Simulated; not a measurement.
Calculated with an electronic-structure code (gas phase, PBE0-D4/def2-TZVP geometries, no zero-point term in ΔE). CCSD(T)/CBS is the MP2 limit (def2-TZVPP, def2-QZVPP) plus CCSD(T) − MP2 in def2-TZVPP, frozen cores. Each species was taken in one conformer, which may not be the lowest.

Reaction (redistribution): `O[SiH2]CS` + `BN[SiH]([SiH3])S` → `O[SiH2][SiH]([SiH3])S` + `BNCS`

| species | HF/CBS(def2) energy (Eh) |
| --- | --- |
| `O[SiH2]CS` | -802.84287 |
| `BN[SiH]([SiH3])S` | -1059.38203 |
| `O[SiH2][SiH]([SiH3])S` | -1344.04906 |
| `BNCS` | -518.12792 |

Work out ΔE.

ΔE = (-1344.04906) + (-518.12792) − (-802.84287) − (-1059.38203) = 0.04792 Eh = +125.8 kJ/mol. CCSD(T)/CBS gives +120.8 kJ/mol.

Largest T1 diagnostic among the species: 0.013.

The D4 term adds +3.3 kJ/mol with B3LYP and +1.5 kJ/mol with PBE0; it sums over pairs of atoms, weighted by their polarisabilities, and B3LYP, whose exchange is more repulsive, gets the larger term. From PBE to PBE0 (25 % exact exchange), in def2-TZVPP and without D4, ΔE moves by +8.1 kJ/mol.

B3LYP here is the variant with VWN-RPA as its local correlation; programs differ in this.

Wall times of runs on species here (10 to 13 atoms): PBE0-D4/def2-TZVPP single point (4 runs), 3.6 to 6 s each; CCSD(T)/def2-TZVPP single point (4 runs), 78 s to 16 min each. They ran on 2 to 4 threads of various AMD EPYC, Arm Neoverse and Intel Xeon processors. The hosts were shared, and the program was a development build.
